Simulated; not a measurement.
One composition, many first guesses: [F3OSi]−. Multiplicity 1 throughout.

Atoms are numbered as in this geometry, which each start damages in one way:

```xyz
5

O      1.6665    -0.1662     0.2292
Si     0.1711    -0.0164     0.0214
F     -0.4406     1.4480    -0.3461
F     -0.8376    -0.3894     1.2507
F     -0.5593    -0.8760    -1.1553
```
Charge -1, spin multiplicity 1.

Calculation: PBE0/def2-TZVPD, restricted.

```
                              start  first stationary point  final structure  point group  ΔE (kcal/mol)
-  --------------------------------  ----------------------  ---------------  -----------  -------------
A  positions of O1 and F4 exchanged                 minimum       same bonds          C3v            0.0
B    bond O1-Si2 stretched by 0.5 A                 minimum       same bonds          C3v            0.0
C    all coordinates scaled by 0.88                 minimum       same bonds          C3v            0.0
D    bond Si2-F4 stretched by 0.5 A                 minimum       same bonds          C3v            0.0
```

ΔE is the electronic energy of the final structure above the lowest one found. Bonds are judged by distance (1.2 times the sum of covalent radii, 1.32 for bridging hydrogen, 1.5 where pieces are held stiffly; atoms across a flat four-ring of two O, N, S or halogen bridges, and doubly bridged s-block atoms, are not joined). These are local relaxations, not a global search.
